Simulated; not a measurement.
Species: Cr1.25+. Configuration: [Ar] 4s(up 0.5, down 0.5) 3d(up 2.25, down 1.5) (fractional occupations, a model configuration).

Method: non-relativistic Kohn-Sham, BLYP, spin-polarised, spherical densities, point nucleus; computed with a radial shooting solver on a logarithmic mesh with Libxc functionals.

Energy parts (Ry):
total: -2087.77506
kinetic: 2086.15175
electron-nucleus: -4935.18602
Hartree: 857.50710
exchange-correlation: -96.24790

Orbitals (lengths in bohr, moments of r in powers of bohr; r(90%) holds 90 % of the orbital's charge):
| orbital | occ. | eigenvalue (Ry) | r(90%) |
|---|---|---|---|
| 1s up | 1 | -430.1050 | 0.114 |
| 1s down | 1 | -430.1051 | 0.114 |
| 2s up | 1 | -49.55856 | 0.459 |
| 2s down | 1 | -49.53640 | 0.459 |
| 2p up | 3 | -42.30305 | 0.428 |
| 2p down | 3 | -42.28623 | 0.428 |
| 3s up | 1 | -6.48855 | 1.35 |
| 3s down | 1 | -6.43111 | 1.35 |
| 3p up | 3 | -4.46589 | 1.47 |
| 3p down | 3 | -4.40995 | 1.48 |
| 3d up | 2.25 | -1.29511 | 2.11 |
| 3d down | 1.5 | -1.24605 | 2.15 |
| 4s up | 0.5 | -1.00003 | 4.18 |
| 4s down | 0.5 | -0.98725 | 4.22 |

The highest occupied level is 4s down at -13.432 eV. The electron density at the nucleus is 9330 e/bohr^3. The density falls to 0.001 e/bohr^3 at r = 3.95 bohr. Spin moment in Bohr magnetons: 0.75. Summed over all electrons, <r^2> = 25.63 bohr^2, which gives a Langevin (diamagnetic) susceptibility term of -20.3 x 10^-6 cm^3/mol. The spin density at the nucleus is -0.0605 e/bohr^3 (1s -0.0023, 2s -0.2367, 3s 0.1129, 4s 0.0656), a Fermi contact field of -3.17 T.

Cost: the calculation behind this took 0.14 s of wall time on one thread (processor not recorded).
